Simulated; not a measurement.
Reactions of `O[Si](F)(Cl)[TeH]`.

Isolated molecules relaxed with PBE0-D4/def2-TZVP; ΔE leaves out vibrations. CCSD(T)/CBS adds triple-zeta CCSD(T) − MP2 to the extrapolated MP2 energy (def2 sets, frozen cores). This one scheme is used for every species, atoms too. Open shells (•) are unrestricted, without spin–orbit coupling. Spin–orbit coupling would lower the free atoms: a little for Cl, F, O, Si; strongly for Te. def2 core potentials past Kr. For Ge, Te outer-core shells are correlated without core-valence functions, so the limit isn't a true one: a few kJ/mol of doubt a bond, and 10 to 20 or more in all where bonds break to atoms. Scalar relativity is left out up to krypton. Each species was taken in one conformer, which may not be the lowest.

```tsv
reaction	MP2/CBS(def2) (kcal/mol)	CCSD(T)/CBS(def2) (kcal/mol)
`O[Si](F)(Cl)[TeH]` + HCl → `O[Si](F)(Cl)Cl` + H₂Te	-9.1	-10.0
`O[Si](F)(Cl)[TeH]` → Cl• + F• + 2 H• + O• + Si• + Te•	614.8	592.5
`O[Si](F)(Cl)[TeH]` + CH₄ → `C[Si](O)(F)[TeH]` + HCl	23.0	21.8
`O[Si](F)(Cl)[TeH]` + `[OH][GeH3]` → `O[Si](O)(F)Cl` + `[GeH3][TeH]`	-25.3	-25.9
```

Largest T1 diagnostic: 0.012, for Si•.

Wall times of runs on species here: PBE0-D4/def2-TZVP relaxation (9 runs), 0.65 s to 2.3 min each. They ran on 2 to 4 threads of various AMD EPYC and Intel Xeon processors (where recorded), plus one NVIDIA H100 GPU for one of the runs. Some shared hosts and GPUs; development build.
